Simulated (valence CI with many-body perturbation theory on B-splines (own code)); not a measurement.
# Cf67+: electric-dipole lines

Calculated by valence CI with perturbative core correlation (CI+MBPT): three valence electrons over a frozen Dirac-Fock core [Ar] 3d10, a basis of 11 s, 11 p, 10 d, 8 f, 5 g, 2 h functions for each j, with the one-electron correlation potential Σ1 (screened to all orders), the two-electron term Σ2, the three-electron term Σ3, Breit, model QED; selected single and double excitations, second order for the rest, scaled by the run's own slope (own B-spline code, finite nucleus).

The last digits are not significant, and no measured levels were compared; by estimate large intervals hold to a few tenths of a per cent, small ones and those within an open d or f shell to about a per cent.

Lines 1 to 50 of 551 in falling wavelength, among levels below 147.33 Ry, chosen from the strongest by gf and those to the six lowest levels. Wavelengths and rates use the calculated energies. Electric multipoles are in the length gauge, E1 and E2 with the static RPA response of the core. Weak lines are less certain than strong ones. Lines between different terms over intervals too small for the method are left out, as are lines whose strength nearly cancels. Where a level lies close to another of its J and parity, the split of strength between their lines is uncertain.

Levels are named by their leading jj configuration (3d3/2^4 stands for four electrons in 3d with j = 3/2), which in mixed levels can hold well under half, so a name can repeat and another be missing. Letters in brackets count levels of one name in rising energy.

```tsv
λ vac (Å)	Upper	Lower	A (s⁻¹)	log gf	Branch %
85.57	(4s 4p1/2 4p3/2) J=3/2 [a]	(4s^2 4p3/2) J=3/2	6.25e+09	-1.56	8.3
83.56	(4p1/2 4p3/2 4f5/2) J=9/2	(4s 4p3/2 4f5/2) J=7/2 [b]	2.19e+10	-0.64	0.5
83.16	(4p1/2 4d3/2 4d5/2) J=9/2	(4s 4d3/2 4d5/2) J=7/2 [b]	2.09e+10	-0.66	2.0
80.84	(4p1/2 4p3/2 4d5/2) J=7/2 [b]	(4s 4p3/2 4d5/2) J=5/2 [b]	3.12e+10	-0.61	0.6
80.48	(4p1/2 4p3/2 4f7/2) J=11/2	(4s 4p3/2 4f7/2) J=9/2 [b]	4.04e+10	-0.33	1.0
79.63	(4p1/2 4d5/2^2) J=9/2	(4s 4d5/2^2) J=7/2	4.09e+10	-0.41	1.7
79.44	(4s 4p1/2 4f5/2) J=7/2	(4s^2 4f5/2) J=5/2	4.62e+10	-0.46	5.8
79.31	(4p1/2 4p3/2 4f7/2) J=9/2 [b]	(4s 4p3/2 4f7/2) J=7/2 [b]	3.28e+10	-0.51	0.9
78.98	(4s 4p1/2 4d5/2) J=7/2	(4s^2 4d5/2) J=5/2	4.27e+10	-0.50	4.5
78.39	(4s 4p1/2 4p3/2) J=5/2	(4s^2 4p3/2) J=3/2	3.70e+10	-0.69	99.8
78.15	(4s 4p1/2 4f7/2) J=9/2	(4s^2 4f7/2) J=7/2	5.63e+10	-0.29	13.2
78.14	(4p1/2 4d3/2 4d5/2) J=9/2	(4s 4d3/2 4d5/2) J=9/2	2.45e+10	-0.65	2.4
77.52	(4p1/2 4d5/2^2) J=5/2	(4s 4d5/2^2) J=3/2	3.84e+10	-0.68	1.5
76.40	(4s 4p1/2 4f7/2) J=7/2 [b]	(4s^2 4f7/2) J=7/2	4.43e+10	-0.51	8.7
76.12	(4s 4p1/2 4f5/2) J=5/2 [b]	(4s^2 4f5/2) J=5/2	4.35e+10	-0.64	5.2
75.35	(4s 4p1/2 4f7/2) J=5/2	(4s^2 4f7/2) J=7/2	5.30e+10	-0.57	8.1
74.93	(4p1/2^2 4p3/2) J=3/2	(4s 4p1/2 4p3/2) J=3/2 [b]	4.00e+10	-0.87	1.2
74.80	(4s 4p1/2 4d5/2) J=5/2 [b]	(4s^2 4d5/2) J=5/2	4.22e+10	-0.67	4.0
74.60	(4p1/2 4p3/2 4d3/2) J=7/2	(4s 4p3/2 4d3/2) J=7/2	3.62e+10	-0.62	0.6
74.44	(4s 4p1/2^2) J=1/2	(4s^2 4p1/2) J=1/2	8.64e+10	-0.84	100.0
74.03	(4p1/2^2 4d5/2) J=5/2	(4s 4p1/2 4d5/2) J=3/2	4.48e+10	-0.66	4.1
73.54	(4p1/2 4p3/2 4f5/2) J=7/2 [a]	(4s 4p3/2 4f5/2) J=7/2 [a]	3.25e+10	-0.68	0.6
73.39	(4p1/2 4d5/2^2) J=3/2	(4s 4d5/2^2) J=5/2	7.32e+10	-0.63	3.1
73.03	(4p1/2 4d5/2^2) J=5/2	(4s 4d5/2^2) J=5/2	4.41e+10	-0.67	1.7
73.01	(4p1/2^2 4d5/2) J=5/2	(4s 4p1/2 4d5/2) J=5/2 [b]	5.51e+10	-0.58	5.0
72.93	(4p1/2 4p3/2 4f5/2) J=9/2	(4s 4p3/2 4f5/2) J=9/2	3.51e+10	-0.55	0.9
72.91	(4p1/2 4p3/2 4f7/2) J=7/2 [a]	(4s 4p3/2 4f7/2) J=5/2 [a]	4.18e+10	-0.57	1.0
72.75	(4p1/2^2 4f5/2) J=5/2	(4s 4p1/2 4f5/2) J=3/2	5.60e+10	-0.57	5.0
72.44	(4p1/2^2 4f5/2) J=5/2	(4s 4p1/2 4f5/2) J=5/2 [b]	6.75e+10	-0.50	6.0
72.43	(4p1/2 4d3/2^2) J=3/2	(4s 4d3/2^2) J=5/2	7.08e+10	-0.65	0.5
72.19	(4p1/2^2 4f7/2) J=7/2	(4s 4p1/2 4f7/2) J=5/2	7.65e+10	-0.32	10.9
71.89	(4p1/2 4d5/2^2) J=7/2	(4s 4d5/2^2) J=9/2	7.72e+10	-0.32	2.7
71.61	(4p1/2 4d5/2^2) J=9/2	(4s 4d5/2^2) J=9/2	4.12e+10	-0.50	1.7
71.48	(4p1/2 4p3/2 4f7/2) J=5/2 [b]	(4s 4p3/2 4f7/2) J=3/2	7.20e+10	-0.48	1.3
71.25	(4p1/2^2 4f7/2) J=7/2	(4s 4p1/2 4f7/2) J=7/2 [b]	7.73e+10	-0.33	11.1
71.23	(4p1/2 4p3/2 4d5/2) J=3/2 [a]	(4s 4p3/2 4d5/2) J=5/2 [a]	7.89e+10	-0.62	1.4
70.73	(4s 4p1/2 4p3/2) J=3/2 [b]	(4s^2 4p3/2) J=3/2	5.70e+10	-0.77	1.2
70.18	(4p1/2 4p3/2 4f7/2) J=7/2 [b]	(4s 4p3/2 4f7/2) J=9/2 [a]	7.29e+10	-0.37	1.1
69.88	(4p1/2 4p3/2 4f7/2) J=9/2 [b]	(4s 4p3/2 4f7/2) J=9/2 [a]	4.21e+10	-0.51	1.2
69.80	(4p1/2^2 4f7/2) J=7/2	(4s 4p1/2 4f7/2) J=9/2	1.11e+11	-0.19	15.9
69.68	(4s 4p1/2 4p3/2) J=1/2	(4s^2 4p3/2) J=3/2	6.50e+10	-1.02	0.8
69.67	(4p1/2^2 4f5/2) J=5/2	(4s 4p1/2 4f5/2) J=7/2	1.17e+11	-0.29	10.4
69.56	(4p1/2^2 4d3/2) J=3/2	(4s 4p1/2 4d3/2) J=5/2	1.26e+11	-0.44	41.3
69.54	(4p1/2 4p3/2 4f7/2) J=5/2 [a]	(4s 4p3/2 4f7/2) J=7/2 [a]	5.33e+10	-0.63	1.0
69.42	(4p1/2^2 4d5/2) J=5/2	(4s 4p1/2 4d5/2) J=7/2	1.14e+11	-0.31	10.4
69.41	(4p1/2 4d3/2 4d5/2) J=7/2 [b]	(4s 4d3/2 4d5/2) J=9/2	7.77e+10	-0.35	0.9
69.36	(4p1/2 4p3/2 4f7/2) J=9/2 [a]	(4s 4p3/2 4f7/2) J=11/2	8.85e+10	-0.20	1.5
69.31	(4p1/2 4p3/2 4f5/2) J=7/2 [b]	(4s 4p3/2 4f5/2) J=9/2	8.55e+10	-0.31	1.2
68.40	(4p1/2 4p3/2 4d5/2) J=7/2 [a]	(4s 4p3/2 4d5/2) J=9/2	9.29e+10	-0.28	1.7
68.12	(4p1/2 4p3/2 4d5/2) J=5/2 [b]	(4s 4p3/2 4d5/2) J=7/2 [a]	5.60e+10	-0.63	0.8
```

Q: How does gf follow from A for the line at 79.44 Å?

A: gf = 1.4992 × (2J+1)_upper × A / σ², with σ = 1258865 cm⁻¹ and 2J+1 = 8: gf = 0.350.

Time and hardware: the run behind this took 88 s (wall time) on one thread of Arm Neoverse V2. The host was shared with other jobs, which can slow a run.
